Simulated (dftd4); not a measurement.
H$_{2}$ISi, charge +1, singlet, geometry from GFN2-xTB (a state made from the parent by changing its charge); D4 for pbe0 in dftd4.

Here is a job for dftd4.
```
$ dftd4 mol.xyz --func pbe0 --charge 1 --json dftd4.json --noedisp --grad

# file mol.xyz
4

Si    -1.82000623     0.04632075    -0.02382735
I      0.57599065    -0.01465946     0.00754081
H     -2.49146625     1.33625566    -0.02296859
H     -2.55595083    -1.20779449    -0.04311171
```

Output, abridged:

```
                    ____  _____ _____     ____  _  _
      -------------|  _ \|  ___|_   _|---|  _ \| || |------------
     |             | | | | |_    | | ___ | | | | || |_           |
     |             | |_| |  _|   | ||___|| |_| |__   _|          |
     |             |____/|_|     |_|     |____/   |_|            |
     |             ===================================           |
     |            E. Caldeweyher, S. Ehlert & S. Grimme          |
     |          Mulliken Center for Theoretical Chemistry        |
     |                    University of Bonn                     |
      -----------------------------------------------------------

Rational (Becke-Johnson) damping: pbe0-D4-ATM
---------------------
  s6         1.0000
  s8         1.2007
  s9         1.0000
  a1         0.4009
  a2         5.0293
 alp        16.0000
--------------------

Dispersion energy:      -2.1971937794094E-03 Eh

Gradient norm:           1.3867866361565E-04 Eh/a0
--------------------------------------------------
     #    Z           dE/dx      dE/dy      dE/dz
--------------------------------------------------
     1   14 Si   -1.670E-05  4.250E-07 -2.186E-07
     2   53 I     1.116E-04 -2.839E-06  1.461E-06
     3    1 H    -4.663E-05  3.276E-05 -3.711E-07
     4    1 H    -4.823E-05 -3.035E-05 -8.708E-07
--------------------------------------------------

Virial:
--------------------------------------------------
      component           x          y          z
--------------------------------------------------
          x       6.314E-04 -1.222E-05  8.295E-06
          y      -1.222E-05  1.521E-04  9.907E-07
          z       8.295E-06  9.907E-07  1.177E-07
--------------------------------------------------

[Info] Dispersion results written to 'dftd4.txt'
[Info] JSON dump of results written to 'dftd4.json'
```
